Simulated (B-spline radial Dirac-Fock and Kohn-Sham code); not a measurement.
Level of theory: configuration-average Dirac-Fock orbitals; an atomic code on a B-spline grid.

**Question.** This computed X-ray form factor belongs to an atom or ion in its tabulated ground configuration. Which?

```tsv
sin θ/λ (Å⁻¹)	f₀
0.2	41.451
0.25	39.685
0.35	35.656
0.45	31.503
1.2	15.694
1.4	13.762
1.6	11.938
2	8.860
3	5.335
```

**Answer.** Cs¹⁰⁺, with 45 electrons in [Kr] 4d9. f₀ tends to the number of electrons as s goes to zero, which the first rows give only roughly, and the rate of fall reflects the nuclear charge, 55.

**Question.** This computed X-ray form factor belongs to an atom or ion in its tabulated ground configuration. Which?

```
sin θ/λ (Å⁻¹)      f₀
          0.1  39.185
         0.15  38.212
         0.25  35.417
          0.7  21.511
          1.2  14.327
            2   7.617
          2.5   5.836
            3   4.956
            5   2.625
```

**Answer.** Sb¹¹⁺, with 40 electrons in [Kr] 4d4. f₀ tends to the number of electrons as s goes to zero, which the first rows give only roughly, and the rate of fall reflects the nuclear charge, 51.

**Question.** This computed X-ray form factor belongs to an atom or ion in its tabulated ground configuration. Which?

| sin θ/λ (Å⁻¹) | f₀ |
| --- | --- |
| 0.2 | 15.961 |
| 0.25 | 15.939 |
| 0.3 | 15.912 |
| 0.35 | 15.881 |
| 0.7 | 15.532 |
| 1 | 15.071 |
| 1.2 | 14.692 |
| 1.4 | 14.267 |
| 4 | 8.224 |

**Answer.** Es⁸³⁺, with 16 electrons in [Ne] 3s2 3p4. f₀ tends to the number of electrons as s goes to zero, which the first rows give only roughly, and the rate of fall reflects the nuclear charge, 99.

**Question.** This computed X-ray form factor belongs to an atom or ion in its tabulated ground configuration. Which?

| sin θ/λ (Å⁻¹) | f₀ |
| --- | --- |
| 0.04 | 11.999 |
| 0.05 | 11.998 |
| 0.09 | 11.994 |
| 0.21 | 11.970 |
| 0.26 | 11.954 |
| 0.41 | 11.886 |
| 0.64 | 11.726 |
| 1.56 | 10.558 |
| 1.95 | 9.912 |

**Answer.** Bi⁷¹⁺, with 12 electrons in [Ne] 3s2. f₀ tends to the number of electrons as s goes to zero, which the first rows give only roughly, and the rate of fall reflects the nuclear charge, 83.
